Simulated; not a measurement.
cis-[TiBr2(acac)2]- (C₁₀H₁₄Br₂O₄Ti⁻). Charge -1, multiplicity 2. Geometry r2SCAN-D4/def2-SVP.

```xyz
31

Br   -2.272    1.939   -2.172
Br   -3.631   -0.476    0.459
C     1.281    1.746   -0.614
C     2.611    1.792   -1.326
C     0.965    2.711    0.368
C    -0.254    2.704    1.062
C    -0.565    3.761    2.089
C    -0.823   -2.436   -1.376
C    -0.992   -3.375   -2.542
C    -0.270   -2.883   -0.166
C    -0.113   -2.035    0.952
C     0.495   -2.563    2.229
O     0.504    0.804   -0.961
O    -1.177    1.840    0.873
O    -1.230   -1.241   -1.574
O    -0.457   -0.813    0.971
Ti   -1.393    0.346   -0.405
H     3.282    2.567   -0.930
H     3.098    0.806   -1.253
H     2.436    1.980   -2.399
H     1.696    3.490    0.596
H     0.257    4.480    2.223
H    -0.793    3.279    3.054
H    -1.477    4.298    1.781
H    -0.623   -4.388   -2.329
H    -2.061   -3.420   -2.808
H    -0.466   -2.967   -3.420
H     0.052   -3.924   -0.088
H     0.866   -3.594    2.132
H    -0.264   -2.527    3.028
H     1.318   -1.900    2.543
```

Single mean-field runs in def2-TZVP are fitted with def2-universal-jkfit. At PBE-D4/def2-SVP, PBE-D4/def2-TZVP the highest occupied level of the charge -1 doublet lies above zero (up to 0.37 eV). It is a level of α spin, whose loss leaves a singlet; that state wasn't run at this geometry and level. The electron is either unbound and held by the finite basis, or the level is raised by self-interaction error. No other spin state of charge -1 was run. Another isomer (doublet) lies 0.24 eV lower at PBE0-D4/def2-TZVP; other spin states weren't run for this one.

(1) Estimate the α-spin orbital energies around the gap (eV) with PBE-D4/def2-SVP, PBE-D4/def2-TZVP, r2SCAN-D4/def2-TZVP, PBE0-D4/def2-SVP, PBE0-D4/def2-TZVP.

## Answers

(1) 
| orbital | PBE-D4/def2-SVP | PBE-D4/def2-TZVP | r2SCAN-D4/def2-TZVP | PBE0-D4/def2-SVP | PBE0-D4/def2-TZVP |
| --- | --- | --- | --- | --- | --- |
| HOMO−13 | -5.00 | -5.22 | -5.58 | -6.62 | -6.77 |
| HOMO−12 | -3.75 | -4.02 | -4.37 | -5.48 | -5.66 |
| HOMO−11 | -3.70 | -3.98 | -4.34 | -5.46 | -5.65 |
| HOMO−10 | -3.24 | -3.54 | -3.82 | -4.73 | -4.92 |
| HOMO−9 | -2.93 | -3.23 | -3.47 | -4.36 | -4.54 |
| HOMO−8 | -2.66 | -2.94 | -3.21 | -3.90 | -4.15 |
| HOMO−7 | -2.51 | -2.79 | -3.06 | -3.74 | -3.99 |
| HOMO−6 | -2.42 | -2.75 | -2.97 | -3.56 | -3.83 |
| HOMO−5 | -2.07 | -2.37 | -2.60 | -3.18 | -3.43 |
| HOMO−4 | -1.97 | -2.33 | -2.56 | -3.08 | -3.39 |
| HOMO−3 | -1.82 | -2.20 | -2.41 | -2.80 | -3.16 |
| HOMO−2 | -1.69 | -2.08 | -2.29 | -2.67 | -3.02 |
| HOMO−1 | -1.41 | -1.82 | -2.02 | -2.36 | -2.73 |
| HOMO | 0.37 | 0.10 | -0.07 | -1.03 | -1.19 |
| LUMO | 0.88 | 0.63 | 0.70 | 1.80 | 1.60 |
| LUMO+1 | 1.16 | 0.90 | 1.07 | 2.22 | 1.99 |
| LUMO+2 | 1.70 | 1.43 | 1.39 | 2.62 | 2.47 |
| LUMO+3 | 1.72 | 1.45 | 1.55 | 2.98 | 2.81 |
| LUMO+4 | 3.06 | 2.74 | 3.02 | 3.92 | 3.59 |
| LUMO+5 | 3.22 | 2.91 | 3.28 | 4.51 | 3.95 |
| β HOMO | -1.39 | -1.80 | -2.00 | -2.32 | -2.69 |
| β LUMO | 0.99 | 0.71 | 0.93 | 1.81 | 1.59 |

Wall time of the runs with 31 atoms in the input: PBE-D4/def2-TZVP single point, 4.6 s; PBE-D4/def2-SVP single point, 4.6 s; PBE0-D4/def2-SVP single point, 6 s; PBE0-D4/def2-TZVP single point, 6.5 s; r2SCAN-D4/def2-TZVP single point, 7.5 s. They ran on one NVIDIA H100 GPU, with 4 threads of AMD EPYC 7R13. Launch command: `dft run in.yaml --threads 4 --pin off --events-out ev --progress --plain --max-ram 46080MiB --backend cuda --devices 0, --max-vram 37GiB`. The times give a sense of scale, and aren't a controlled comparison. The hosts and some GPUs were shared, so the times are rough. The program was a development build.
